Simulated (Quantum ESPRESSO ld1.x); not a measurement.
Input file for ld1.x (Quantum ESPRESSO 7.5):

```
 &input
    zed=102.0,
    iswitch=1,
    rel=1,
    lsd=1,
    dft='SLA-VWN',
    config='[Rn] 5f14 7s0.5 7s0.5',
    prefix='ld1',
    max_out_wfc=37,
    file_charge='ld1.rho',
 /
```

It prints (banner and zero overlaps left out):

```
     Program LD1 v.7.5 starts

     --------------------------- All-electron run ----------------------------

     scalar relativistic calculation

     atomic number is102.00
     dft =SLA-VWN   lsd =1 sic =0 latt =0  beta=0.20 tr2=1.0E-14
     Exchange-correlation= SLA-VWN
                           (   1   2   0   0   0   0   0)
     mesh =2155 r(mesh) = 100.18587 a.u. xmin = -8.00 dx = 0.00800
     1 Ry =  13.60569312 eV, c = 137.03599908

     n l     nl                  e(Ry)          e(Ha)          e(eV)
     1 0     1S 1( 1.00)    -11052.1922     -5526.0961   -150372.7355
     2 0     2S 1( 1.00)     -2153.6311     -1076.8155    -29301.6432
     2 1     2P 1( 3.00)     -1709.2603      -854.6302    -23255.6715
     3 0     3S 1( 1.00)      -561.0416      -280.5208     -7633.3594
     3 1     3P 1( 3.00)      -440.7143      -220.3571     -5996.2231
     4 0     4S 1( 1.00)      -151.2453       -75.6227     -2057.7974
     4 1     4P 1( 3.00)      -112.1911       -56.0956     -1526.4379
     3 2     3D 1( 5.00)      -353.8310      -176.9155     -4814.1158
     5 0     5S 1( 1.00)       -35.3698       -17.6849      -481.2302
     5 1     5P 1( 3.00)       -22.7403       -11.3702      -309.3978
     4 2     4D 1( 5.00)       -79.1035       -39.5517     -1076.2577
     6 0     6S 1( 1.00)        -5.2537        -2.6269       -71.4803
     5 2     5D 1( 5.00)       -11.2904        -5.6452      -153.6142
     4 3     4F 1( 7.00)       -46.0463       -23.0232      -626.4921
     6 1     6P 1( 3.00)        -2.4247        -1.2123       -32.9892
     5 3     5F 1( 7.00)        -0.9600        -0.4800       -13.0618
     7 0     7S 1( 0.50)        -0.7434        -0.3717       -10.1150
     7 0     7S 2( 0.50)        -0.7434        -0.3717       -10.1150
     1 0     1S 2( 1.00)    -11052.1922     -5526.0961   -150372.7355
     2 0     2S 2( 1.00)     -2153.6311     -1076.8155    -29301.6432
     2 1     2P 2( 3.00)     -1709.2603      -854.6302    -23255.6715
     3 0     3S 2( 1.00)      -561.0416      -280.5208     -7633.3594
     3 1     3P 2( 3.00)      -440.7143      -220.3571     -5996.2231
     4 0     4S 2( 1.00)      -151.2453       -75.6227     -2057.7974
     4 1     4P 2( 3.00)      -112.1911       -56.0956     -1526.4379
     3 2     3D 2( 5.00)      -353.8310      -176.9155     -4814.1158
     5 0     5S 2( 1.00)       -35.3698       -17.6849      -481.2302
     5 1     5P 2( 3.00)       -22.7403       -11.3702      -309.3978
     4 2     4D 2( 5.00)       -79.1035       -39.5517     -1076.2577
     6 0     6S 2( 1.00)        -5.2537        -2.6269       -71.4803
     5 2     5D 2( 5.00)       -11.2904        -5.6452      -153.6142
     4 3     4F 2( 7.00)       -46.0463       -23.0232      -626.4921
     6 1     6P 2( 3.00)        -2.4247        -1.2123       -32.9892
     5 3     5F 2( 7.00)        -0.9600        -0.4800       -13.0618

     final scf error:  4.1E-15 reached in  24 iterations

     Etot =  -73149.302863 Ry,  -36574.651431 Ha, -995246.966910 eV
     Total magnetization:    0.00 Bohr mag.

     Ekin =   91010.800687 Ry,   45505.400344 Ha, 1238265.025031 eV
     Encl = -189821.664846 Ry,  -94910.832423 Ha,-2582655.319985 eV
     Eh   =   26771.080727 Ry,   13385.540364 Ha,  364239.108947 eV
     Exc  =   -1109.519432 Ry,    -554.759716 Ha,  -15095.780904 eV
```

Run on one thread of a shared host, so times are rough (Intel(R) Xeon(R) Processor @ 2.60GHz): 0.7 s of CPU time, 2.1 s wall, 24 iterations on 2155 mesh points.
